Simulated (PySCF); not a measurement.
Ionisation energy along the 7-electron series

Calculated with PySCF 2.14 and a two-component X2C-1e Hamiltonian (Gaussian nucleus, no Breit or QED terms), each ion in its own even-tempered basis scaled to its charge; GMP2 freezes nothing and drops the highest virtual spinors. Values in eV. NIST values: (m) measured, (s) semi-empirical, (t) theoretical.

```tsv
ion	configuration	GHF (spin-free)	GMP2 (spin-free)	GHF (screened spin-orbit)	GMP2 (screened spin-orbit)	NIST
Es⁹²⁺	[He] 2s2 2p3	32713.1	32713.8	31162.4	31163.2	31100 ± 400 (t)
Md⁹⁴⁺	[He] 2s2 2p3	34221.7	34222.4	32533.2	32534.1	32500 ± 400 (t)
```

Problem. Fill in the row of Fm⁹³⁺.

Solution. configuration: [He] 2s2 2p3; GHF (spin-free): 33462.2; GMP2 (spin-free): 33462.9; GHF (screened spin-orbit): 31843.8; GMP2 (screened spin-orbit): 31844.7; NIST: 31800 ± 400 (t).
